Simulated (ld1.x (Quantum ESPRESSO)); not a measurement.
**ytterbium (Yb): TM pseudisation with BP86, scalar-relativistic reference atom.**

ytterbium (Yb), norm-conserving Troullier–Martins (Kleinman–Bylander form), made with ld1.x (Quantum ESPRESSO) 7.5 (BP86, scalar-relativistic). Core [Kr] 4d10 5s2, reference 4f13.5 5p6 5d0.5 6s2 6p0. Waves: 6s (bound): rc 2.75 bohr; 5p (bound): rc 1.70 bohr; 5d (bound): rc 2.85 bohr; 4f (bound): rc 1.00 bohr. Local part: all-electron potential smoothed inside 2.15 bohr (lloc = -1). Core correction: Bessel-smoothed model core inside 0.85 bohr.

All-electron outer shells of the reference configuration (BP86, scalar-relativistic, ld1.x):

```tsv
shell	level (eV)	outermost node (bohr)	outermost maximum (bohr)
4d	-181.69	0.24	0.49
5s	-57.32	0.58	1.07
5p	-29.41	0.62	1.22
4f	-6.37	–	0.48
6s	-4.45	1.45	3.16
5d	-1.42	0.70	1.97
6p	-1.34	1.78	4.49
```

Question: Does the generator finish with these settings?

Answer: Yes, a potential is produced.

Question: Estimate the cutoffs (Ry, on a coarse ladder) from which the occupation-weighted sum of valence levels, in a spherical-Bessel basis at the reference potential, stays within 10 and 1 mRy of its value at 400 Ry.

Answer: over 300 Ry and over 300 Ry.

Question: Does the potential have ghost states?

Answer: Ghost state, extra bound levels that the all-electron valence spectrum of the same l lacks: s at -30.7 eV. A true bound ghost makes a file unfit for plane-wave use.

Question: Which valence shell sets the plane-wave cutoff?

Answer: 4f: its level needs over 300 Ry to come within 1 mRy, against 45 Ry for 5p.

Question: Tests: 4f14 5p6 5d0 6s2 6p0; 4f14 5p6 5d0 6s1 6p0; 4f14 5p6 5d0 6s0 6p0; 4f14 5p6 5d1 6s0 6p0; 4f13 5p6 5d1 6s2 6p0; 4f13 5p6 5d0 6s0 6p0; 4f13 5p6 5d1 6s1 6p0. Which has the largest error in its energy relative to the reference configuration, and how large is it?

Answer: 4f14 5p6 5d0 6s0 6p0, with -242 meV (all-electron minus pseudo) on +17.13 eV.

Run time: the run behind this took 4.3 s of wall time on one thread (processor not recorded).
